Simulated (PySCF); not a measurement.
Steps of a relaxation of [Ra(OH)3(H2O)]−

[Ra(OH)3(H2O)]− (singlet). PySCF 2.14.0, RKS PBE0, Ra CRENBL with ECP78, O def2-SVP, H def2-SVP; non-relativistic Hamiltonian with scalar-relativistic core potentials where named; density fitting; no spin-orbit coupling. Origin of the start: template. Columns: position (Å) and force (eV/Å). Energies are counted from the last step; some of the 60 steps are shown. Forces carry noise of the integration grid, about 0.01 to 0.03 eV/Å.

Run from Python with OMP_NUM_THREADS=2. Where DIIS fails, smearing, a level shift and second-order steps follow.
It took 5.6 min on 2 threads of Arm Neoverse V1, on a shared host, from the converged density of the start.

```xyz
10
step 0  E = 1.174 eV
Ra    0.0183   -0.0166    0.0174     0.65   -0.51    0.57
O     1.4561    1.4212    1.4552     0.09    0.21    0.01
H     2.2232    1.6934    1.9748    -0.25   -0.10   -0.15
O    -1.4195   -1.4544    1.4552    -0.46    0.09   -0.05
H    -2.1866   -1.7266    1.9748     0.31    0.00   -0.08
O     1.4561   -1.4544   -1.4204    -0.11   -0.10   -0.33
H     1.7283   -2.2215   -1.9400    -0.03    0.21    0.23
O    -1.6156    1.6173   -1.6165    -0.47    0.46   -0.46
H    -1.6419    2.5866   -1.6428     0.01   -0.37    0.01
H    -2.2706    1.3292   -2.2715     0.26    0.11    0.26
```

```xyz
10
step 20  E = 0.865 eV
Ra    0.1849   -0.3111    0.4813     0.14   -0.11   -0.03
O     1.4811    1.6712    1.3087     0.10    0.22    0.16
H     1.9502    2.4152    1.7105    -0.17   -0.27   -0.16
O    -1.7708   -1.4402    1.5442    -0.46   -0.31    0.21
H    -2.5703   -1.9060    1.8446     0.54    0.33   -0.20
O     0.9965   -1.2690   -1.6930     0.12   -0.26   -0.42
H     1.3290   -1.7431   -2.4739    -0.22    0.32    0.50
O    -1.3874    1.3517   -1.2125    -0.17    0.37   -0.29
H    -0.9073    2.1447   -1.4953    -0.04   -0.31    0.08
H    -1.5583    0.8609   -2.0281     0.15    0.01    0.14
```

```xyz
10
step 39  E = 0.122 eV
Ra   -0.0866   -0.3945    0.6090    -0.01    0.00   -0.12
O     1.1803    1.6356    1.2549    -0.11    0.07   -0.02
H     1.3087    2.5449    1.5406     0.08   -0.09    0.00
O    -1.6528   -1.6447    2.1078     0.18    0.15   -0.18
H    -2.5245   -2.0362    2.1692    -0.17   -0.14    0.15
O     0.2349   -0.9130   -1.9466     0.05    0.05    0.04
H     0.5074   -1.1147   -2.8444    -0.01   -0.05    0.02
O    -0.7917    1.3270   -1.6110    -0.29    0.16    0.01
H    -0.0867    1.9341   -1.3500     0.08   -0.24   -0.05
H    -0.3415    0.4358   -1.9429     0.19    0.08    0.14
```

Question: Where does the relaxation end?

Answer: It stopped unconverged at step 59:
```xyz
10
step 59  E = 0
Ra   -0.3025   -0.4557    0.5134
O     0.9277    1.6431    1.0214
H     1.4256    2.4205    1.2835
O    -1.7878   -1.8090    1.9806
H    -2.5015   -2.0349    2.5855
O     0.4107   -0.8096   -1.9431
H     0.6067   -1.1005   -2.8345
O    -0.7420    1.4192   -1.5822
H    -0.0481    1.9111   -1.1000
H    -0.2412    0.5901   -1.9381
```
